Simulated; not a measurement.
The aluminium ion Al5+, configuration [He] 2s2 2p4 (the NIST ground configuration).

Method: scalar-relativistic Kohn-Sham, BLYP, spin-polarised, spherical densities, point nucleus; open shells are filled with parallel spins first; computed with a radial shooting solver on a logarithmic mesh with Libxc functionals.

Energy parts (hartree):
| part | energy |
|---|---|
| total | -230.77221 |
| kinetic | 231.34257 |
| electron-nucleus | -519.44527 |
| Hartree | 72.98002 |
| exchange-correlation | -15.64954 |

Orbitals (lengths in bohr, moments of r in powers of bohr):
orbital	occ.	eigenvalue (hartree)	<r^2>	<r>
1s up	1	-60.33204	0.01943	0.1201
1s down	1	-60.21105	0.01935	0.1199
2s up	1	-7.91010	0.4022	0.5828
2s down	1	-7.66138	0.4116	0.5891
2p up	3	-6.59640	0.3543	0.5349
2p down	1	-6.32160	0.3674	0.5438

The highest occupied level is 2p down at -172.02 eV. For comparison, the ionisation energy in NIST's Atomic Spectra Database is 190.49 eV (semi-empirical). In exact Kohn-Sham theory the highest level is minus the ionisation energy, but local and semilocal functionals leave it too shallow, through self-interaction and a potential that decays too fast; potentials with the right tail come closer.

Timing: the run behind this took 0.07 s (wall time) on one thread (processor not recorded).
